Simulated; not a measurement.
Reactions of `CC(C)(N)CN`.

Program: an electronic-structure code. Geometries: PBE0-D4/def2-TZVP. ΔE: electronic, gas phase. CCSD(T)/CBS is the MP2 limit (def2-TZVPP, def2-QZVPP) plus CCSD(T) − MP2 in def2-TZVPP, frozen cores. This one scheme is used for every species. DFT in def2-TZVPP. B3LYP here is the variant with VWN-RPA as its local correlation; programs differ in this. One conformer a species, not always the lowest.

| reaction | B3LYP-D4 (kcal/mol) |
| --- | --- |
| `CC(C)(N)CN` + H₂ → `CC(C)CN` + NH₃ | -17.8 |
| `CC(C)(N)CN` + `C#CNC` → `C#CN(C)CN` + `CC(C)N` | 1.8 |
| `CC(C)(N)CN` → `CC(C)(C)NN` | 20.6 |
| `CC(C)(N)CN` + `CBS` → `CBSCN` + `CC(C)N` | 1.2 |

(1) Give the CCSD(T)/CBS values in the same order. (Estimate.)

Largest T1 diagnostic: 0.013, for `CBS`.

Results:

(1) The program gave: -17.4, 3.3, 21.9, 3.3 kcal/mol.

Wall-clock times of runs on species here: PBE0-D4/def2-TZVP vibrational analysis (6 runs), 0.15 s to 4.1 min each. They ran on 2 to 4 threads of AMD EPYC 7R13 or Arm Neoverse V2 (where recorded). Some shared hosts; development build.
